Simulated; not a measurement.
The numbers below are computed, except where a source is named.
Species: the berkelium ion Bk4+. Configuration: [Rn] 5f7 (the NIST ground configuration). Level of theory: scalar-relativistic Kohn-Sham, r2SCAN, spin-polarised, spherical densities, finite nucleus; open shells are filled with parallel spins first (spin-orbit coupling, left out, can overturn this in heavy ions); meta-GGA in the generalised Kohn-Sham scheme; Fermi nuclear charge, rms radius 5.82 fm (estimated from 0.836 A^(1/3) + 0.57 fm) (a radial shooting solver on a logarithmic mesh with Libxc functionals).

Unscreened Slater integrals over Kohn-Sham orbitals (cm^-1). They are taken over the spin-up orbitals.

| integral | value |
|---|---|
| F0(5f,5f) | 181130 |
| F2(5f,5f) | 91126 |
| F4(5f,5f) | 59832 |
| F6(5f,5f) | 44041 |
| F0(5f,6p) | 143220 |
| F2(5f,6p) | 63541 |
| G2(5f,6p) | 39713 |
| G4(5f,6p) | 29925 |
| F0(5f,6s) | 162890 |
| G3(5f,6s) | 50088 |
| F0(5f,5d) | 207680 |
| F2(5f,5d) | 100750 |
| F4(5f,5d) | 65554 |
| G1(5f,5d) | 121200 |
| G3(5f,5d) | 75187 |
| G5(5f,5d) | 53777 |
| F0(6p,6p) | 126480 |
| F2(6p,6p) | 69603 |
| F0(6p,6s) | 137060 |
| G1(6p,6s) | 85742 |
| F0(6p,5d) | 153440 |
| F2(6p,5d) | 52227 |
| G1(6p,5d) | 15067 |
| G3(6p,5d) | 14599 |
| F0(6s,6s) | 152480 |
| F0(6s,5d) | 178980 |
| G2(6s,5d) | 30724 |
| F0(5d,5d) | 250500 |
| F2(5d,5d) | 132850 |
| F4(5d,5d) | 90713 |

Derived for the open shells (J is the average intra-shell exchange parameter used in DFT+U). 5f: F4/F2 = 0.657, F6/F2 = 0.483, J = (286 F2 + 195 F4 + 250 F6)/6435 = 7574 cm^-1.

Cost: the calculation behind this took 0.3 s of wall time on one thread (processor not recorded).
